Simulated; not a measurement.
Cost and result for the atomization energy of `C=COCCCC` (19 atoms, 18 bonds).

Cartesian coordinates in Å:
```
C -2.947 0.624 -0.756
C -2.433 -0.262 0.093
O -1.174 -0.727 0.145
C -0.264 -0.219 -0.812
C 1.088 -0.845 -0.570
C 1.676 -0.564 0.808
C 1.927 0.909 1.085
H -3.990 0.892 -0.656
H -2.380 1.094 -1.547
H -3.034 -0.716 0.874
H -0.222 0.874 -0.725
H -0.626 -0.456 -1.820
H 1.766 -0.473 -1.346
H 1.003 -1.926 -0.719
H 1.007 -0.974 1.570
H 2.618 -1.115 0.898
H 0.997 1.482 1.105
H 2.413 1.049 2.053
H 2.574 1.352 0.322
```

Charge 0, multiplicity 1. The structure was optimised at the PBE0-D4/def2-TZVP level. It is one conformer, not always the lowest. Program: an electronic-structure code. All runs use 2 threads of an AMD EPYC 7R13 on a shared host and a share of an NVIDIA H100 80 GB. Times are those of one run each, without the atoms' runs, and a repeat can differ threefold. Electronic energies, without spin–orbit coupling; frozen cores. CCSD(T)/CBS adds CCSD(T) − MP2 in def2-TZVPP to the MP2 limit, and its time is that of the two runs behind it. T1 = 0.011. B3LYP takes the VWN-RPA correlation (the form of Gaussian; ORCA's B3LYP/G).

CCSD(T)/CBS is a level of theory with its own doubt, some kJ/mol a heavy atom from the limit and from the frozen cores, so smaller differences don't rank the functionals.

| level | functions | wall time |
| --- | --- | --- |
| r2SCAN-D4/def2-TZVPP (with forces) | 385 | 10 s |
| PBE-D4/def2-TZVPP (with forces) | 385 | 11 s |
| B3LYP-D4/def2-TZVPP (with forces) | 385 | 12 s |
| ωB97M-V/def2-TZVPP (with forces) | 385 | 13 s |
| B2PLYP/def2-TZVPP | 385 | 13 s |
| ωB97X-V/def2-TZVPP | 385 | 14 s |
| PBE0-D4/def2-TZVPP | 385 | 14 s |
| MP2/def2-QZVPP | 759 | 17 s |
| CCSD(T)/def2-TZVPP | 385 | 41 s |
| CCSD(T)/CBS(def2) | – | 57 s |

Q: What atomization energy does each give, and how far from CCSD(T)/CBS? (Estimate.)

A: The calculation gave: 
```csv
level,atomization (kJ/mol),difference from CCSD(T)/CBS,per bond
r2SCAN-D4/def2-TZVPP (with forces),7717.8,27.5,1.5
PBE-D4/def2-TZVPP (with forces),7869.7,179.4,10.0
B3LYP-D4/def2-TZVPP (with forces),7703.2,12.9,0.7
ωB97M-V/def2-TZVPP (with forces),7715.7,25.4,1.4
B2PLYP/def2-TZVPP,7625.2,-65.1,-3.6
ωB97X-V/def2-TZVPP,7701.7,11.4,0.6
PBE0-D4/def2-TZVPP,7751.2,60.9,3.4
MP2/def2-QZVPP,7719.4,29.1,1.6
CCSD(T)/def2-TZVPP,7522.5,-167.8,-9.3
CCSD(T)/CBS(def2),7690.3,0.0,0.0
```

From PBE to PBE0 (25 % exact exchange), in def2-TZVPP and without D4, the atomization energy moves by −112.7 kJ/mol: exact exchange takes away binding that semilocal exchange gives to molecules. The D4 term adds +58.1 kJ/mol with B3LYP and +31.2 kJ/mol with PBE0; it sums over pairs of atoms, weighted by their polarisabilities, and B3LYP, whose exchange is more repulsive, gets the larger term. In def2-TZVPP, CCSD(T) changes the Hartree–Fock value by +1799.9 kJ/mol (the triples alone add +103.6 kJ/mol) and MP2 changes it by +1898.3 kJ/mol; breaking electron pairs costs correlation energy, which Hartree–Fock lacks.
